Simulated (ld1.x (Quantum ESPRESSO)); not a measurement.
# Building the RRKJ potential for rhodium (PBE, scalar-relativistic).

Input for ld1.x (Quantum ESPRESSO) 7.5:

```
&input
   title='Rh', zed=45., rel=1, dft='PBE', iswitch=3,
   config='[Kr] 4d8 5s0.75 5p0.25',
   nld=3, rlderiv=1.30, eminld=-8.0, emaxld=5.0, deld=0.04
 /
 &inputp
   pseudotype=2, tm=.false., lloc=0,
   nlcc=.true., rcore=0.80,
   file_pseudopw='Rh.UPF', file_wfcaegen='ae.wfc', file_wfcncgen='nc.wfc', file_beta='beta', file_chi='chi'
 /
3
4P  2  1   6.00   0.00  1.20  1.20  0.0
4D  3  2   8.00   0.00  1.20  1.20  0.0
4S  1  0   2.00   0.00  1.20  1.20  0.0
 &test
   configts(1)='4s2 4p6 4d8 5s0.75 5p0.25'
 /
```

Command:

```bash
ld1.x < Rh.in > Rh.out
```

Resulting log (shortened: banner, matrices, multipoles, cross overlaps and the repeated all-electron block are left out):

```
Program LD1 v.7.5
     --------------------------- All-electron run ----------------------------

     Rh
     scalar relativistic calculation

     atomic number is 45.00
     dft =PBE   lsd =0 sic =0 latt =0  beta=0.20 tr2=1.0E-14
     Exchange-correlation= PBE
                           (   1   4   3   4   0   0   0)
     mesh =1233 r(mesh) =  98.82371 a.u. xmin = -7.00 dx = 0.01250
     1 Ry =  13.60569312 eV, c = 137.03599908

     n l     nl                  e(Ry)          e(Ha)          e(eV)
     1 0     1S 1( 2.00)     -1693.3638      -846.6819    -23039.3876
     2 0     2S 1( 2.00)      -245.5242      -122.7621     -3340.5276
     2 1     2P 1( 6.00)      -220.0383      -110.0192     -2993.7738
     3 0     3S 1( 2.00)       -43.9020       -21.9510      -597.3178
     3 1     3P 1( 6.00)       -35.5234       -17.7617      -483.3204
     4 0     4S 1( 2.00)        -6.0985        -3.0493       -82.9749
     4 1     4P 1( 6.00)        -3.7415        -1.8708       -50.9057
     3 2     3D 1(10.00)       -22.1282       -11.0641      -301.0694
     4 2     4D 1( 8.00)        -0.4712        -0.2356        -6.4116
     5 0     5S 1( 0.75)        -0.3405        -0.1703        -4.6332
     5 1     5P 1( 0.25)        -0.0820        -0.0410        -1.1150

     final scf error:  7.4E-15 reached in  31 iterations

     Etot =   -9568.173304 Ry,   -4784.086652 Ha, -130181.629721 eV

     Ekin =    9909.408455 Ry,    4954.704228 Ha,  134824.370473 eV
     Encl =  -23094.053801 Ry,  -11547.026901 Ha, -314210.608983 eV
     Eh   =    3893.440115 Ry,    1946.720057 Ha,   52972.951391 eV
     Exc  =    -276.968073 Ry,    -138.484036 Ha,   -3768.342603 eV

     normalization and overlap integrals

     s(1S/1S) =  1.000000  <r> =   0.0326  <r2> =    0.0014  r(max) =   0.0211
     s(2S/2S) =  1.000000  <r> =   0.1419  <r2> =    0.0237  r(max) =   0.1201
     s(2P/2P) =  1.000000  <r> =   0.1237  <r2> =    0.0187  r(max) =   0.0959
     s(3S/3S) =  1.000000  <r> =   0.3906  <r2> =    0.1746  r(max) =   0.3520
     s(3P/3P) =  1.000000  <r> =   0.3905  <r2> =    0.1772  r(max) =   0.3433
     s(4S/4S) =  1.000000  <r> =   0.9804  <r2> =    1.0898  r(max) =   0.8766
     s(4P/4P) =  1.000000  <r> =   1.0820  <r2> =    1.3436  r(max) =   0.9449
     s(3D/3D) =  1.000000  <r> =   0.3704  <r2> =    0.1640  r(max) =   0.2918
     s(4D/4D) =  1.000000  <r> =   1.5854  <r2> =    3.1406  r(max) =   1.1398
     s(5S/5S) =  1.000000  <r> =   3.2766  <r2> =   12.4783  r(max) =   2.6336
     s(5P/5P) =  1.000000  <r> =   5.3014  <r2> =   34.1024  r(max) =   3.8318

     ------------------------ End of All-electron run ------------------------

     --------------------- Generating NC pseudopotential ---------------------

      Generating local pot.: lloc=0, matching radius rcloc =   1.2000

      Computing core charge for nlcc:

       r > 0.80 : true rho core
       r < 0.80 : rho core = a sin(br)/r    a=   9.07  b=   3.47

      Integrated core pseudo-charge :   3.48

      Wfc   4P  rcut= 1.213  Estimated cut-off energy=      121.19 Ry
      This function has    0 nodes for 0 < r <    1.213

      Wfc   4D  rcut= 1.213  Estimated cut-off energy=      156.40 Ry
      This function has    0 nodes for 0 < r <    1.213

     ------------------- End of pseudopotential generation -------------------

     Computing logarithmic derivative in   1.29967
     Computing logarithmic derivative in   1.29967
     Computing the partial wave expansion
       no projector for channel:   0
     R is outside the sphere for l=    1 j= 0.00
     R is outside the sphere for l=    2 j= 0.00

     ---------------------- Testing the pseudopotential ----------------------

     Rh
     scalar relativistic calculation

     atomic number is 45.00   valence charge is 17.00
     dft =PBE   lsd =0 sic =0 latt =0  beta=0.20 tr2=1.0E-14
     mesh =1233 r(mesh) =  98.82371 xmin = -7.00 dx = 0.01250

     n l     nl             e AE (Ry)        e PS (Ry)    De AE-PS (Ry)
     1 0     4S   1( 2.00)       -6.09854       -6.09858        0.00004
     2 1     4P   1( 6.00)       -3.74150       -3.74152        0.00002
     3 2     4D   1( 8.00)       -0.47125       -0.47124       -0.00000
     2 0     5S   1( 0.75)       -0.34053       -0.35600        0.01546  !
     3 1     5P   1( 0.25)       -0.08195       -0.08362        0.00167

     eps = 6.3E-15  iter = 26

     Etot =   -9568.173304 Ry,   -4784.086652 Ha, -130181.629721 eV
     Etotps =  -225.578258 Ry,    -112.789129 Ha,   -3069.148547 eV

     Ekin =      78.573886 Ry,      39.286943 Ha,    1069.052180 eV
     Encl =    -458.080947 Ry,    -229.040473 Ha,   -6232.508784 eV
     Ehrt =     188.360773 Ry,      94.180387 Ha,    2562.778875 eV
     Ecxc =     -28.975693 Ry,     -14.487847 Ha,    -394.234389 eV
     (Ecc =      -4.518527 Ry,      -2.259264 Ha,     -61.477696 eV)
     Epseu=      -5.456277 Ry,      -2.728138 Ha,     -74.236430 eV

     ---------------------- End of pseudopotential test ----------------------
```

ld1.x takes every shell without a wave as core, so the model core holds the 5p, 5s electrons as well and exchange and correlation see them twice. This cancels in the reference configuration, but the file is broken for other ones, and its errors say nothing about a proper core correction.

Generation and configuration tests took about 1.7 s on one core of a shared server CPU.
